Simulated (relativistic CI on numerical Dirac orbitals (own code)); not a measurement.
**Line list: Electric-dipole lines, Mt LXVI**

These numbers are calculated, not measured: Dirac-Coulomb-Breit CI, orbitals from a KLI potential per configuration, QED by a radiative potential, unscaled Slater integrals (own radial code, finite nucleus).

Configuration list (outside the closed core [Ar] 3d10): 4s2.4p6.4d8, 4s2.4p6.4d7.4f, 4s2.4p5.4d9, 4s2.4p5.4d8.4f, 4s.4p6.4d9, 4s.4p6.4d8.4f, 4s2.4p6.4d7.5s, 4s2.4p6.4d6.4f.5s, 4s2.4p6.4d7.5p, 4s2.4p5.4d8.5s, 4s2.4p6.4d7.5f, 4s2.4p6.4d6.5s.5p, 4p6.4d9.4f, 4s2.4p6.4d7.6p, 4s.4p6.4d8.5p, 4p6.4d9.5p, 4p6.4d10, 4p5.4d10.4f, 4p6.4d9.5s, 4p5.4d10.5s, 4p5.4d9.4f.5s. Double excitations out of closed p, d and f shells are left out; levels of such configurations are missing from the list, as are those of other unlisted configurations, and high levels can miss mixing partners.

```tsv
λ vac (Å)	Lower	Upper	A (s⁻¹)	E lower (Ry)	E upper (Ry)
22.030	4s2.4p6.4d8 3F_4 [1]	4s2.4p6.4d7.4f 3D°_3 [130]	1.20e+13	0.0000	41.3656
22.221	4s2.4p6.4d8 1D_2 [2]	4s2.4p6.4d7.4f 3D°_2 [131]	2.91e+12	0.4704	41.4801
22.283	4s2.4p6.4d8 1D_2 [2]	4s2.4p6.4d7.4f 3D°_3 [130]	3.43e+12	0.4704	41.3656
22.302	4s2.4p6.4d8 1D_2 [2]	4s2.4p6.4d7.4f 3S°_1 [128]	9.39e+12	0.4704	41.3305
22.318	4s2.4p6.4d8 1D_2 [2]	4s2.4p6.4d7.4f 1D°_2 [127]	1.03e+13	0.4704	41.3005
22.327	4s2.4p6.4d8 3F_4 [1]	4s2.4p6.4d7.4f 3D°_3 [119]	2.68e+12	0.0000	40.8147
22.344	4s2.4p6.4d8 3F_3 [4]	4s2.4p6.4d7.4f 3F°_3 [198]	4.65e+12	9.6367	50.4202
22.386	4s2.4p6.4d8 1S_0 [3]	4s2.4p6.4d7.4f 1P°_1 [140]	1.08e+13	1.6289	42.3355
22.394	4s2.4p6.4d8 3P_1 [6]	4s2.4p6.4d7.4f 3D°_1 [205]	8.21e+12	10.3786	51.0704
22.425	4s2.4p6.4d8 3F_4 [1]	4s2.4p6.4d7.4f 3F°_4 [115]	1.14e+13	0.0000	40.6364
22.432	4s2.4p6.4d8 3P_2 [5]	4s2.4p6.4d7.4f 3D°_2 [204]	6.97e+12	10.1435	50.7678
22.519	4s2.4p6.4d8 3F_4 [1]	4s2.4p6.4d7.4f 3G°_5 [114]	4.16e+12	0.0000	40.4658
22.559	4s2.4p6.4d8 3F_3 [4]	4s2.4p6.4d7.4f 3D°_2 [190]	4.62e+12	9.6367	50.0310
22.579	4s2.4p6.4d8 3F_4 [1]	4s2.4p6.4d7.4f 3G°_5 [110]	6.60e+12	0.0000	40.3588
22.587	4s2.4p6.4d8 1D_2 [2]	4s2.4p6.4d7.4f 3D°_3 [119]	7.22e+12	0.4704	40.8147
22.626	4s2.4p6.4d8 1G_4 [7]	4s2.4p6.4d7.4f 1H°_5 [203]	7.41e+12	10.3800	50.6545
22.695	4s2.4p6.4d8 1G_4 [7]	4s2.4p6.4d7.4f 1H°_5 [201]	2.82e+12	10.3800	50.5320
22.727	4s2.4p6.4d8 3P_2 [5]	4s2.4p6.4d7.4f 3D°_3 [194]	4.98e+12	10.1435	50.2392
22.737	4s2.4p6.4d8 3F_3 [4]	4s2.4p6.4d7.4f 3G°_4 [183]	7.03e+12	9.6367	49.7158
22.745	4s2.4p6.4d8 1G_4 [7]	4s2.4p6.4d7.4f 1G°_4 [199]	6.73e+12	10.3800	50.4440
22.759	4s2.4p6.4d8 1G_4 [7]	4s2.4p6.4d7.4f 3F°_3 [198]	2.62e+12	10.3800	50.4202
22.860	4s2.4p6.4d8 3P_2 [5]	4s2.4p6.4d7.4f 3D°_3 [189]	2.31e+12	10.1435	50.0066
22.905	4s2.4p6.4d8 3F_2 [8]	4s2.4p6.4d7.4f 3G°_3 [220]	7.23e+12	19.6673	59.4526
23.341	4s2.4p6.4d8 3P_0 [9]	4s2.4p6.4d7.4f 3D°_1 [226]	6.72e+12	20.9562	59.9974
23.804	4s2.4p6.4d8 3F_2 [8]	4s2.4p6.4d7.4f 3F°_2 [217]	4.64e+12	19.6673	57.9500
24.931	4s2.4p6.4d7.4f 3H°_6 [14]	4s2.4p5.4d8.4f 3H_5 [268]	2.93e+12	26.9406	63.4921
24.936	4s2.4p6.4d7.4f 3G°_4 [10]	4s2.4p5.4d8.4f 3F_3 [258]	3.86e+12	26.4595	63.0042
24.949	4s2.4p6.4d7.4f 3I°_7 [29]	4s2.4p5.4d8.4f 3H_6 [306]	4.94e+12	29.9749	66.5000
24.990	4s2.4p6.4d7.4f 5I°_8 [27]	4s2.4p5.4d8.4f 3I_7 [302]	6.10e+12	29.7467	66.2121
25.003	4s2.4p6.4d7.4f 3I°_7 [16]	4s2.4p5.4d8.4f 3H_6 [266]	5.84e+12	26.9755	63.4225
25.054	4s2.4p6.4d7.4f 5G°_5 [11]	4s2.4p5.4d8.4f 3G_4 [259]	4.49e+12	26.6830	63.0549
25.286	4s2.4p6.4d7.4f 3G°_5 [41]	4s2.4p5.4d8.4f 3F_4 [320]	5.57e+12	31.9522	67.9913
25.316	4s2.4p6.4d7.4f 3H°_6 [14]	4s2.4p5.4d8.4f 3H_5 [255]	2.57e+12	26.9406	62.9364
25.438	4s2.4p6.4d7.4f 3L°_8 [62]	4s2.4p5.4d8.4f 3K_7 [367]	4.98e+12	36.7463	72.5697
26.291	4s2.4p6.4d7.4f 3H°_6 [14]	4s2.4p5.4d8.4f 3H_6 [247]	2.76e+12	26.9406	61.6009
26.379	4s2.4p6.4d7.4f 5I°_8 [27]	4s2.4p5.4d8.4f 5I_8 [281]	2.71e+12	29.7467	64.2914
26.416	4s2.4p6.4d7.4f 3I°_7 [16]	4s2.4p5.4d8.4f 3I_7 [246]	2.98e+12	26.9755	61.4718
27.359	4s2.4p6.4d8 3F_2 [8]	4s2.4p6.4d7.4f 3D°_1 [214]	4.56e+12	19.6673	52.9756
27.765	4s2.4p6.4d8 3F_2 [8]	4s2.4p6.4d7.4f 3F°_2 [213]	2.97e+12	19.6673	52.4882
28.131	4s2.4p6.4d8 1G_4 [7]	4s2.4p6.4d7.4f 3G°_4 [146]	1.80e+12	10.3800	42.7734
28.136	4s2.4p6.4d8 3P_2 [5]	4s2.4p6.4d7.4f 3F°_3 [143]	1.61e+12	10.1435	42.5316
28.379	4s2.4p6.4d8 3F_3 [4]	4s2.4p6.4d7.4f 3G°_4 [135]	1.49e+12	9.6367	41.7476
28.487	4s2.4p6.4d8 1G_4 [7]	4s2.4p6.4d7.4f 3H°_5 [141]	1.51e+12	10.3800	42.3694
28.520	4s2.4p6.4d8 3F_4 [1]	4s2.4p6.4d7.4f 3G°_5 [41]	1.41e+12	0.0000	31.9522
28.556	4s2.4p6.4d8 1D_2 [2]	4s2.4p6.4d7.4f 3F°_3 [42]	1.29e+12	0.4704	32.3821
```

Terms are leading LS components. Brackets give the number of a level in order of energy, since labels repeat. The list gives strong lines, with weight on those to low levels, without lines whose two gauges differ by over a factor of 2.5, among the lowest 400 of 2840 levels, so that lines to higher ones, which can be the strongest, are missing. Levels whose partners in the same complex of configurations lie outside the list can be far off, and so can their lines. Rates are taken at the computed energies, electric ones in the length gauge.

At this charge energies of transitions that change n are usually good to better than 1 %, and those within a shell (Δn = 0) to a few per cent.

LS names give the leading component of a level, which can be under half, so a name can repeat, a term be missing and a line seem to break the LS rules.

Time and hardware: the calculation behind this took 7.7 s (wall time) on one thread of Intel Xeon Platinum 8175M (Skylake/Cascade Lake). The host was shared with other jobs.
